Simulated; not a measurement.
All-electron atom: Mc in [Rn] 5f14 6d10 7s1 7p4 (a chosen configuration; the ground configuration is not known). Method: scalar-relativistic Kohn-Sham, r2SCAN, spin-polarised, spherical densities, finite nucleus; open shells are filled with parallel spins first (spin-orbit coupling, left out, can overturn this in heavy ions); meta-GGA in the generalised Kohn-Sham scheme; Fermi nuclear charge, rms radius 6.1 fm (estimated from 0.836 A^(1/3) + 0.57 fm); computed with a radial shooting solver on a logarithmic mesh with Libxc functionals.

Local quantities along the radius. ELF = 1/(1 + alpha^2) is the electron localisation function; alpha = (tau - tau_W)/tau_unif compares the Pauli kinetic energy density with that of the uniform gas (summed over spins); 4 pi r^2 rho is in e/bohr; r v_xc is r times the local exchange-correlation potential of spin up (hartree bohr, multiplicative part alone); s = |grad rho|/(2 (3 pi^2)^(1/3) rho^(4/3)) is the reduced gradient. tau is taken from the large components.

r (bohr),ELF,alpha,4 pi r^2 rho,r v_xc,s
0.0008349,1.000,0.01486,68.49,-0.2324,1.036
0.00115,1.000,0.02012,91.18,-0.2729,0.9185
0.001583,0.999,0.02874,117.5,-0.3214,0.8345
0.00218,0.998,0.04397,145.1,-0.3773,0.7826
0.003027,0.994,0.07460,170.0,-0.4416,0.7614
0.004168,0.981,0.1398,184.4,-0.5116,0.7707
0.00574,0.920,0.2957,183.1,-0.5886,0.8002
0.007905,0.691,0.6693,167.5,-0.5912,0.8054
0.01097,0.378,1.282,152.8,-0.5432,0.6641
0.01511,0.374,1.293,165.1,-0.6829,0.3898
0.02081,0.631,0.7642,209.9,-0.8874,0.2878
0.02866,0.758,0.5652,243.5,-1.036,0.3764
0.03979,0.570,0.8694,218.3,-1.046,0.4829
0.05479,0.348,1.368,192.4,-0.9593,0.3143
0.07546,0.610,0.7988,232.8,-1.407,0.2035
0.1039,0.640,0.7503,225.3,-1.516,0.3775
0.1442,0.340,1.393,167.2,-1.250,0.2855
0.1986,0.650,0.7335,191.2,-1.830,0.2031
0.2736,0.569,0.8700,135.6,-1.679,0.4787
0.3767,0.332,1.420,78.88,-1.379,0.2607
0.523,0.653,0.7287,79.45,-1.890,0.3016
0.7202,0.459,1.085,46.79,-1.617,0.4703
0.9918,0.517,0.9671,27.12,-1.546,0.4373
1.366,0.551,0.9027,15.01,-1.426,0.5944
1.896,0.400,1.225,6.338,-1.307,0.7722
2.611,0.452,1.101,2.820,-1.195,0.8527
3.596,0.544,0.9150,1.192,-1.030,1.204
4.952,0.336,1.407,0.3193,-0.5685,2.319
6.874,0.044,4.676,0.03759,-0.1807,5.857
9.467,0.001,27.12,0.001837,-0.1002,18.87

On this mesh the ELF has minima near r = 0.013, 0.055, 0.14, 0.38, 0.85, 2.2 bohr, which separate the shells, and maxima near 0.029 (0.76), 0.089 (0.69), 0.23 (0.70), 0.52 (0.65), 1.2 (0.58), 3.6 (0.54).

Timing: the calculation behind this took 0.32 s (wall time) on one thread (processor not recorded).
